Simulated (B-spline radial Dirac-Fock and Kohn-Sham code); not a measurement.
These are calculated numbers from a radial atomic solver; the model is ΔSCF Dirac-Fock with Breit, self-energy and vacuum polarisation, finite nucleus, configuration average. Electron correlation is not included.

Question: Identify the element and charge state from the binding energies below (tabulated ground configuration; the least bound level is included).

```tsv
level	binding energy (eV)
K	136481.9
L1	32358.3
L2	31572.5
L3	26773.3
M1	13018.3
M2,3	11889.2
```

Answer: Cm⁸²⁺: Z = 96 with 14 electrons, [Ne] 3s2 3p2. The hydrogen-like estimate √(E/Ry) = 100.2 for the K level lies 4.2 above Z (screening lowers it, relativity raises it); the outermost level, at 11889.2 eV, fixes the charge.

Question: Identify the element and charge state from the binding energies below (tabulated ground configuration; the least bound level is included).

```
level  binding energy (eV)
    K              45460.0
   L1               7712.5
   L2               7292.1
   M4               1334.2
   N1                606.6
   N5                383.2
   O1                248.0
```

Answer: Pm¹³⁺: Z = 61 with 48 electrons, [Kr] 4d10 5s2. The hydrogen-like estimate √(E/Ry) = 57.8 for the K level lies 3.2 below Z (screening lowers it, relativity raises it); the outermost level, at 248.0 eV, fixes the charge.

Question: An atom or ion in its tabulated ground configuration has these computed binding energies (the last is its least bound level). Which is it?

| level | binding energy (eV) |
| --- | --- |
| 2s | 5576.6 |
| 3s | 1267.5 |
| 3p1/2 | 1121.7 |
| 3d3/2 | 805.8 |
| 3d5/2 | 793.1 |
| 4p1/2 | 281.7 |
| 4d5/2 | 178.2 |

Answer: Xe⁸⁺: Z = 54 with 46 electrons, [Kr] 4d10.

Question: Identify the element and charge state from the binding energies below (tabulated ground configuration; the least bound level is included).

```tsv
level	binding energy (eV)
K	114381.2
L1	28247.7
L2,3	25716.0
```

Answer: Ra⁸²⁺: Z = 88 with 6 electrons, [He] 2s2 2p2. The hydrogen-like estimate √(E/Ry) = 91.7 for the K level lies 3.7 above Z (screening lowers it, relativity raises it); the outermost level, at 25716.0 eV, fixes the charge.
